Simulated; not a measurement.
System: C5H8Se (charge 0, singlet). SMILES: C=CC[Se]C=C

Atoms: C1, C2, C3, Se4, C5, C6, H7, H8, H9, H10, H11, H12, H13, H14. Bonds: C1-C2, C1-H7, C1-H8, C2-C3, C2-H9, C3-Se4, C3-H10, C3-H11, Se4-C5, C5-C6, C5-H12, C6-H13, C6-H14.

Optimised bond lengths (Å) and angles (degrees) at several levels: HF/def2-TZVP with the program; PBE/def2-TZVP with the program; r2SCAN/def2-TZVP with the program; B3LYP-D3(BJ)/def2-TZVP with the program; PBE0/def2-TZVP with the program.

```tsv
coordinate	HF/def2-TZVP	PBE/def2-TZVP	r2SCAN/def2-TZVP	B3LYP-D3(BJ)/def2-TZVP	PBE0/def2-TZVP
C1-C2	1.315	1.338	1.330	1.328	1.327
C1-H7	1.076	1.093	1.086	1.084	1.086
C1-H8	1.074	1.091	1.083	1.082	1.083
C2-C3	1.494	1.488	1.484	1.486	1.484
C2-H9	1.077	1.095	1.088	1.086	1.087
C3-Se4	1.967	1.995	1.983	1.991	1.968
C3-H10	1.079	1.097	1.090	1.087	1.090
C3-H11	1.082	1.100	1.093	1.090	1.092
C2-C1-H7	121.8	121.5	121.3	121.5	121.5
C2-C1-H8	121.3	121.5	121.5	121.6	121.4
```
